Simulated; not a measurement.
Consider the homolysis of the B–C bond: `CB(C)CN` → `C[B]C`• + `[CH2]N`•.

Calculated with an electronic-structure code (gas phase, PBE0-D4/def2-TZVP geometries, no zero-point term in ΔE). CCSD(T)/CBS adds triple-zeta CCSD(T) − MP2 to the extrapolated MP2 energy (def2 sets, frozen cores). This one scheme is used for every species. Functionals use def2-TZVPP. Open shells (•) are unrestricted, without spin–orbit coupling. Each species was taken in one conformer, which may not be the lowest.

Task: What is ΔE at CCSD(T)/CBS? (An estimate is asked.)

Result: the program gave: +406.9 kJ/mol.

Task: What do these levels give: PBE-D4, ωB97X-V, B2PLYP, PBE-QIDH, PBE, r2SCANh, CAM-B3LYP, RPA@PBE/def2-TZVPP, CCSD/def2-SVP, SCS-MP2/def2-TZVPP, HF/def2-QZVPP, MP2/def2-QZVPP? (Best estimate.)

Result: the program gave: PBE-D4 384.1, ωB97X-V 402.8, B2PLYP 382.7, PBE-QIDH 397.8, PBE 374.3, r2SCANh 367.3, CAM-B3LYP 378.1, RPA@PBE/def2-TZVPP 386.6, CCSD/def2-SVP 388.9, SCS-MP2/def2-TZVPP 410.4, HF/def2-QZVPP 289.5, MP2/def2-QZVPP 417.3 kJ/mol.

Task: What do rigid-rotor, harmonic-oscillator terms from PBE0-D4/def2-TZVP frequencies (298.15 K, 1 bar) make of the CCSD(T)/CBS value? (An estimate is asked.)

Result: the program gave: ΔZPE = -19.2 kJ/mol, ΔH = +392.2 kJ/mol, ΔS = 185 J/(mol·K), ΔG = +337.1 kJ/mol. Open shells count their whole term as degenerate.

Largest T1 diagnostic among the species: 0.016.

At CCSD(T), def2-SVP lies −11.7 kJ/mol from the extrapolated value and def2-TZVPP −6.5 kJ/mol: correlation converges slowly with the basis, and small sets miss more of it in the bonded molecule than in its fragments. Leaving LDA and LC-ωPBE aside and taking each functional with its dispersion term where it has one, the values, not all of them listed here, spread over 38.4 kJ/mol, from r2SCAN-D4 to ωB97M-V. LDA lies +64.5 kJ/mol from PBE without D4, its usual overbinding.

Wall-clock times of runs on species here (6 to 15 atoms): PBE-D4/def2-TZVPP single point (3 runs), 2.7 to 3.3 s each; CCSD(T)/def2-SVP single point (3 runs), 1.3 to 8.5 s each; wB97M-V/def2-TZVPP single point (3 runs), 7.5 to 13 s each; PBE0-D4/def2-TZVP vibrational analysis (3 runs), 26 s to 3.2 min each. They ran on 2 to 4 threads of Arm Neoverse V2 (where recorded). Some hosts were shared, and the program was a development build.
